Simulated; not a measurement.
Reactions of Cl2GeH2S (`[SH][GeH]([Cl])[Cl]`).

Computed with an electronic-structure code on PBE0-D4/def2-TZVP structures; ΔE is electronic, products minus reactants. CBS: MP2 limit from def2 TZ/QZ plus the TZ coupled-cluster correction, frozen cores. This one scheme is used for every species, atoms too. No spin–orbit coupling; open shells (•) take unrestricted orbitals. Spin–orbit coupling would lower the free atoms: a little for F. def2 core potentials past Kr. Bonds to Br, Ge, Hf, Zn are less sure, by a few kJ/mol each and by 10 to 20 or more in all where they break to atoms, as the def2 sets lack core-valence functions. Scalar relativity is left out up to krypton. Each species was taken in one conformer, which may not be the lowest.

(1) Order these by ΔE at CCSD(T)/CBS, lowest first. (Estimate.)
A. `[SH][GeH]([Cl])[Cl]` + `O=C=[N][Hf]([OH])([OH])[OH]` → `O=C=[N][GeH]([Cl])[Cl]` + `[OH][Hf]([OH])([OH])[SH]`
B. `[SH][GeH]([Cl])[Cl]` + `[SH][GeH]([SH])[SH]` → `[Cl][GeH2][Cl]` + `[SH][Ge]([SH])([SH])[SH]`
C. `[SH][GeH]([Cl])[Cl]` → HCl + `[SH][Ge][Cl]`
D. `[SH][GeH]([Cl])[Cl]` + `CCl` → `Cl[CH2][GeH]([Cl])[Cl]` + H₂S
E. `[SH][GeH]([Cl])[Cl]` + `BrC1CCCC1` → `[Cl][GeH]([Cl])[Br]` + `SC1CCCC1`
F. `[SH][GeH]([Cl])[Cl]` + F• → `[SH][Ge]([Cl])[Cl]`• + H–F
G. `[SH][GeH]([Cl])[Cl]` + CH₃OH → `C[O][GeH]([SH])[Cl]` + HCl
H. `[SH][GeH]([Cl])[Cl]` + `[ZnH][Br]` → `[SH][GeH2][Cl]` + `[Cl][Zn][Br]`

Largest T1 diagnostic: 0.016, for `O=C=[N][Hf]([OH])([OH])[OH]`.

## Answers

(1) F (-238.8 kJ/mol), H (-58.7 kJ/mol), E (-24.8 kJ/mol), B (-7.1 kJ/mol), G (+26.0 kJ/mol), A (+45.0 kJ/mol), D (+61.2 kJ/mol), C (+113.5 kJ/mol).

Wall times of runs on species here (2 to 16 atoms): PBE0-D4/def2-TZVP relaxation (22 runs), 0.6 s to 1.8 min each on 2 to 4 threads, plus one NVIDIA H100 GPU for 5 of the runs; PBE0-D4/def2-TZVP vibrational analysis (19 runs), 1.2 s to 4.1 min each on 2 to 4 threads, plus one NVIDIA H100 GPU for 4 of the runs. They ran on various AMD EPYC and Arm Neoverse processors (where recorded). Some hosts and some GPUs were shared, so the times are rough. The program was a development build.
